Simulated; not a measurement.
Question: Spin polarisation of the 5p1 shell in In. Start: [Kr] 4d10 5s2 5p(up 0.5, down 0.5); electrons of 5p are moved from spin down to spin up, other shells keep equal spins. Method: scalar-relativistic Kohn-Sham, PBEsol, spin-polarised, spherical densities, finite nucleus; Fermi nuclear charge, rms radius of each element as measured or else 0.836 A^(1/3) + 0.57 fm; computed with a radial shooting solver on a logarithmic mesh with Libxc functionals. Estimate the energy gained and the exchange splitting at a moment of 1 Bohr magnetons.

Answer: At moment 1 the spin-polarisation energy is -0.173 eV and the 5p exchange splitting 0.705 eV, that is 0.705 eV per Bohr magneton; E = -I m^2/4 would give I = 0.692 eV.

Of two timed runs behind this, the shorter took 0.22 s of wall time and the longer 0.23 s, on one thread (processor not recorded).
